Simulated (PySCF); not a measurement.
Shifts of the heteroatoms

Geometry:
| atom | x (Å) | y (Å) | z (Å) |
| --- | --- | --- | --- |
| Si1 | -1.192 | 1.525 | 0.483 |
| N2 | -0.707 | -0.024 | -0.196 |
| Si3 | -1.411 | -1.458 | 0.534 |
| Si4 | 0.643 | -0.129 | -1.263 |
| C5 | 2.277 | 0.015 | -0.243 |
| Cl6 | 2.349 | 1.598 | 0.551 |
| Cl7 | 2.319 | -1.267 | 0.982 |
| H8 | -0.701 | 2.561 | -0.419 |
| H9 | -0.648 | 1.669 | 1.834 |
| H10 | -2.654 | 1.510 | 0.526 |
| H11 | -0.912 | -1.628 | 1.899 |
| H12 | -1.045 | -2.588 | -0.316 |
| H13 | -2.859 | -1.248 | 0.543 |
| H14 | 0.686 | -1.438 | -1.906 |
| H15 | 0.654 | 0.994 | -2.196 |
| H16 | 3.192 | -0.082 | -0.824 |

Calculated, not measured (PySCF 2.14.0 with density-fitted response routines): coordinates at the GFN2-xTB level, PBE0/pcSseg-1 with gauge-including orbitals. A single conformation, non-relativistic Hamiltonian, averaged over atoms made equivalent by symmetry, fast rotation or ring inversion, isolated molecule.

Problem. Predict the 29Si NMR data.

Solution. 
```
  atoms                  environment  σ (ppm)  δ (ppm)
    Si4  silicon bonded to C, N, 2 H    367.2    -21.8
Si1/Si3     silicon bonded to N, 3 H    390.2    -40.8
```

Shieldings were converted by a linear fit to measured shifts: 29Si (scatter 8.9 ppm rms, 25.8 ppm with the 6 outliers that the fit left out vs TMS, solution or neat liquid). Occasional misses reach two or three times the rms, and more in compound classes unlike the fitted ones.

On a 400 MHz spectrometer 29Si resonates near 79.5 MHz, so 1 ppm is 79.5 Hz.

Problem. What are the 15N shifts?

Solution. 
```csv
atoms,environment,σ (ppm),δ (ppm)
N2,nitrogen bonded to 3 Si,267.5,-394.5
```

Shieldings were converted by a linear fit to measured shifts: 15N (scatter 6.3 ppm rms vs CH3NO2, solution or neat liquid). Occasional misses reach two or three times the rms, and more in compound classes unlike the fitted ones.

On a 500 MHz spectrometer 15N resonates near 50.7 MHz, so 1 ppm is 50.7 Hz.

Cost: the PBE0/pcSseg-1 NMR shielding run behind this (16 atoms in its input) took 68 s (wall time) on one thread of Arm Neoverse N1, with a peak memory of 0.91 GiB. The host was shared with other jobs.
